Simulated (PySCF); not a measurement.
Two species compared at the same levels of theory.

First species: C4H4F2.
SMILES: `FCC1=C(F)C1`

Second species: C5H7FOSi.
SMILES: `C#C[Si@@H](C)[C@H](F)C=O`

Levels: PBE0/def2-SVPD for dipole moment, HOMO energy, LUMO energy, HOMO–LUMO gap, static isotropic polarisability and electronic spatial extent ⟨r²⟩ about the centre of nuclear charge; TDDFT PBE0/def2-SVPD for lowest singlet excitation; TDA PBE0/def2-SVPD for lowest triplet excitation (Tamm–Dancoff); GFN2-xTB for rotational constant A and rotational constant C. Geometries: GFN2-xTB. Each species is one conformer at its optimised geometry, gas phase, non-relativistic unless stated; the electronic structure was computed with PySCF and density fitting.

The conformers computed, where there is a choice (atom-mapped SMILES and torsion angles):
- `[F:1][CH2:2][C:3]1=[C:4]([F:5])[CH2:6]1`: F1–C2–C3–C4 -1°
- `[CH:1]#[C:2][Si@@H:3]([CH3:4])[C@H:5]([F:6])[CH:7]=[O:8]`: C2–Si3–C5–F6 69°, Si3–C5–C7–O8 -73°

```csv
property,column X,column Y
dipole moment,1.72 D,2.45 D
HOMO energy,-7.67 eV,-7.29 eV
LUMO energy,-1.25 eV,0.37 eV
HOMO–LUMO gap,6.42 eV,7.66 eV
lowest singlet excitation,4.24 eV,6.43 eV
lowest triplet excitation (Tamm–Dancoff),3.62 eV,4.45 eV
static isotropic polarisability,86.1 au,47.8 au
electronic spatial extent ⟨r²⟩ about the centre of nuclear charge,1187 bohr²,625 bohr²
rotational constant A,1.743 GHz,6.330 GHz
rotational constant C,1.187 GHz,1.746 GHz
```

Q: Which column belongs to which species?

A: Column X is the second species and column Y the first. The first has 10 atoms and 46 electrons, the second 15 and 68.

Q: How does each property change from the first species to the second?

A: dipole moment -0.73 D; HOMO energy -0.38 eV; LUMO energy -1.62 eV; HOMO–LUMO gap -1.24 eV; lowest singlet excitation -2.19 eV; lowest triplet excitation (Tamm–Dancoff) -0.83 eV; static isotropic polarisability +38.3 au; electronic spatial extent ⟨r²⟩ about the centre of nuclear charge +562 bohr²; rotational constant A -4.587 GHz; rotational constant C -0.559 GHz.

On the first: The polarisability is 7.08 Å³ as a volume (1 au = 0.148185 Å³), or 1.04 au for each of the 46 electrons. The vertical singlet–triplet gap S1 − T1 is 1.98 eV (TDDFT singlet less Tamm–Dancoff triplet; S1: HOMO→LUMO+1, weight 0.96; T1: HOMO→LUMO, weight 0.95).

On the second: A dipole of 1.72 D is allowed in C1, and pure rotational transitions are dipole-allowed. No computed singlet falls in the visible range (750 to 380 nm, 1.65 to 3.26 eV); S1 lies 0.98 eV above its blue end.

Timing: of two timed runs behind this (TDDFT PBE0/def2-SVPD; inputs of 10 to 15 atoms), the shorter took 48 s of wall time and the longer 52 s, on one thread of Arm Neoverse V1 or Intel Xeon at 2.5 GHz. The hosts were shared with other jobs.
